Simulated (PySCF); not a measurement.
**Correlation energy of Ru²⁺ (ruthenium, charge +2)**

[Kr] 4d5 5p1, high-spin 7P determinant (an excited configuration). Computed with PySCF 2.14 in x2c-TZVPPall, with the spin-free X2C one-electron Hamiltonian (Gaussian nucleus). Frozen: [Kr]; 6 electrons correlated.

| level | correlation energy (mhartree) |
| --- | --- |
| CCSD | -82.04 |
| (T) | -1.07 |
| CCSD(T) | -83.11 |

Diagnostics: T1 = 0.0053, D1 = 0.0178, largest double amplitude 0.033.

Cost of the coupled-cluster step: roughly 7 core-seconds, for 6 correlated electrons.

Iterations:

```
CC2 = 0
CCSD nocc = (np.int64(6), np.int64(0)), nmo = (61, 61)
frozen orbitals [[0, 1, 2, 3, 4, 5, 6, 7, 8, 9, 10, 11, 12, 13, 14, 15, 16, 17], [0, 1, 2, 3, 4, 5, 6, 7, 8, 9, 10, 11, 12, 13, 14, 15, 16, 17]]
max_cycle = 100
direct = 0
conv_tol = 1e-08
conv_tol_normt = 1e-06
diis_space = 8
diis_start_cycle = 0
Init t2, MP2 energy = -0.0749453428093674
Init E_corr(UCCSD) = -0.0749453428236837
cycle = 1  E_corr(UCCSD) = -0.0811407774634166  dE = -0.00619543464  norm(t1,t2) = 0.0187679
cycle = 2  E_corr(UCCSD) = -0.0818429434366737  dE = -0.000702165973  norm(t1,t2) = 0.00611013
cycle = 3  E_corr(UCCSD) = -0.0820626581180147  dE = -0.000219714681  norm(t1,t2) = 0.00280237
cycle = 4  E_corr(UCCSD) = -0.0820308956773117  dE = 3.17624407e-05  norm(t1,t2) = 0.000800264
cycle = 5  E_corr(UCCSD) = -0.0820330120954816  dE = -2.11641817e-06  norm(t1,t2) = 0.000721676
cycle = 6  E_corr(UCCSD) = -0.0820449967667044  dE = -1.19846712e-05  norm(t1,t2) = 0.00305788
cycle = 7  E_corr(UCCSD) = -0.0820448208670968  dE = 1.75899608e-07  norm(t1,t2) = 1.49554e-05
cycle = 8  E_corr(UCCSD) = -0.0820448552129727  dE = -3.43458759e-08  norm(t1,t2) = 4.22885e-06
cycle = 9  E_corr(UCCSD) = -0.0820448397659694  dE = 1.54470033e-08  norm(t1,t2) = 1.29744e-06
cycle = 10  E_corr(UCCSD) = -0.0820448437544835  dE = -3.98851413e-09  norm(t1,t2) = 1.56032e-07
UCCSD converged
E(UCCSD) = -4526.9791424003  E_corr = -0.08204484375448354
UCCSD(T) correction = -0.00106873157443419
```
